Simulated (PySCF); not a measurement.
Predicted microwave data (PBE0-D3(BJ)/def2-SVP geometry optimisation, gas phase, def2 core potentials past Kr in PySCF 2.14.0) for one isomer of C12H16NbO2 (doublet):

* Rotational constants: A = 704.3, B = 613.3, C = 541.5 MHz
* Dipole components: |μa| = 0.30 D, |μb| = 2.15 D, |μc| = 1.17 D
* Inertial defect: -608.35 u·Å²
* κ: -0.12

Task: Which candidate fits, each taken in the one conformer that was computed?
A. NbCp2(OMe)2, `C[O][Nb+2]12345678([O]C)(<-[cH]9[cH]->1[cH]->2[cH-]->3[cH]->49)<-[cH]1[cH]->5[cH]->6[cH-]->7[cH]->81` [radical]
B. Nb(C5H4Me)2(OH)2, `C[c-]12->[Nb+2]3456789([OH])([OH])(<-[cH]([cH]->3[cH]->41)[cH]->52)<-[cH]1[cH]->6[cH]->7[c-]->8(C)[cH]->91` [radical]

Result: A. It is C[O][Nb+2]12345678([O]C)(<-[cH]9[cH]->1[cH]->2[cH-]->3[cH]->49)<-[cH]1[cH]->5[cH]->6[cH-]->7[cH]->81, an asymmetric top, point group C1. The candidates at the same level (rigid rotor, commonest isotopes):

| SMILES | A (MHz) | B (MHz) | C (MHz) | μa (D) | μb (D) | μc (D) | Δ (u·Å²) | point group | rotor |
| --- | --- | --- | --- | --- | --- | --- | --- | --- | --- |
| C[c-]12->[Nb+2]3456789([OH])([OH])(<-[cH]([cH]->3[cH]->41)[cH]->52)<-[cH]1[cH]->6[cH]->7[c-]->8(C)[cH]->91 | 965.5 | 481.5 | 467.8 | 0.04 | 0.76 | 0.01 | -492.78 | near C2 | – |
| C[O][Nb+2]12345678([O]C)(<-[cH]9[cH]->1[cH]->2[cH-]->3[cH]->49)<-[cH]1[cH]->5[cH]->6[cH-]->7[cH]->81 | 704.3 | 613.3 | 541.5 | 0.30 | 2.15 | 1.17 | -608.35 | C1 | asymmetric top |

`C[c-]12->[Nb+2]3456789([OH])([OH])(<-[cH]([cH]->3[cH]->41)[cH]->52)<-[cH]1[cH]->6[cH]->7[c-]->8(C)[cH]->91` has A 37 % too high. No structure here is proved a minimum.

Run times: of two timed runs behind this (PBE0-D3(BJ)/def2-SVP geometry optimisation; inputs of 31 atoms), the shorter needed 63 min of wall time and the longer 65 min, on one thread of AMD EPYC 9R45 or Arm Neoverse V2. The hosts were shared, so the times are rough.
